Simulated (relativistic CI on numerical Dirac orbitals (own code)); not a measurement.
Ts90+: sensitivity of the levels to the model

Base calculation: Dirac-Coulomb-Breit CI, separate exchange-only KLI orbitals for each configuration, model QED (radiative potential, 1s self-energy scaled to tabulated hydrogen-like ionisation energies up to Z = 110 and extrapolated), unscaled Slater integrals.

CI space (outside the closed core [Ne]): 3s2 3p6 3d9, 3s2 3p5 3d10, 3s 3p6 3d10, 3s2 3p6 3d8 4s, 3s2 3p6 3d8 4p, 3s2 3p6 3d8 4d, 3s2 3p4 3d10 4s, 3s2 3p5 3d9 4s, 3s2 3p6 3d7 4s2, 3s2 3p6 3d8 4f, 3s2 3p4 3d10 4p, 3s2 3p6 3d7 4s 4p, 3s2 3p5 3d9 4p, 3s2 3p4 3d10 4d, 3s2 3p6 3d7 4s 4d, 3s2 3p6 3d8 5s, 3s2 3p6 3d7 4p2, 3s2 3p5 3d8 4s2, 3s2 3p5 3d9 4d, 3s 3p5 3d10 4s, 3s2 3p6 3d8 5p, 3s2 3p6 3d7 4p 4d, 3s2 3p5 3d9 4f, 3s2 3p5 3d8 4s 4p, 3s2 3p6 3d8 5d, 3s2 3p6 3d8 5f, 3s 3p6 3d9 4s, 3s2 3p6 3d8 5g, 3s 3p5 3d10 4p, 3s2 3p6 3d7 4d2, 3s2 3p5 3d8 4s 4d, 3s2 3p5 3d8 4p2, 3s2 3p4 3d9 4s2, 3s2 3p6 3d8 6s, 3s 3p5 3d10 4d, 3s 3p6 3d8 4s2. Levels of other configurations are missing.

The lowest level and the first level of each name with at least 55 % of one term (blank where a level has no safe partner in the second run):

```tsv
Level	Base (eV)	Shift (eV)
3s2 3p6 3d9 2D_5/2	0.00	0.00
3s2 3p6 3d9 2D_3/2	584.08	+8.33
3s2 3p5 3d10 2P°_3/2	1304.86	+11.22
3s2 3p6 3d8 4s 4F_9/2	4258.32	+3.97
3s2 3p6 3d8 4s 2F_7/2	4265.19	+3.29
3s2 3p6 3d8 4s 2S_1/2	4319.49	-4.11
3s2 3p6 3d8 4p 2P°_1/2	4527.35	-12.94
3s2 3p6 3d8 4s 4F_7/2	4843.47	+11.28
3s2 3p6 3d8 4s 4F_5/2	4845.80	+10.53
3s2 3p6 3d8 4s 2G_9/2	4866.92	+14.90
3s2 3p6 3d8 4s 2G_7/2	4869.36	+13.95
3s2 3p6 3d8 4s 2P_1/2	4878.05	+6.44
3s2 3p5 3d10 2P°_1/2	4880.37	+47.87
3s2 3p6 3d8 4p 2H°_9/2	5074.34	+6.71
3s 3p6 3d10 2S_1/2	5363.30	+22.36
3s2 3p6 3d8 4s 4F_3/2	5439.52	+18.60
3s2 3p5 3d9 4s 4F°_9/2	5526.93	+14.51
3s2 3p5 3d9 4s 2F°_7/2	5538.72	+14.35
3s2 3p5 3d9 4s 4D°_7/2	5576.15	+13.65
3s2 3p5 3d9 4s 2P°_1/2	5599.75	+9.86
3s2 3p5 3d9 4s 2P°_3/2	5600.79	+10.49
3s2 3p6 3d8 4p 4G°_11/2	5780.83	+8.63
```

At this charge energies of transitions that change n are usually good to better than 1 %, and those within a shell (Δn = 0) to a few per cent.

**Question.** One thing was changed in a second run, which moved the levels as shown. Which?
A. Breit term removed
B. configuration mixing switched off
C. QED terms removed

**Answer.** A. Breit term removed. The Breit term mainly narrows fine-structure intervals, so removing it widens them.

LS names give the leading component of a level, which can be under half, so a name can repeat, a term be missing and a line seem to break the LS rules.

Timing: of two timed runs behind this, the shorter took 3.8 s of wall time and the longer 5.6 s, on one thread (processor not recorded).
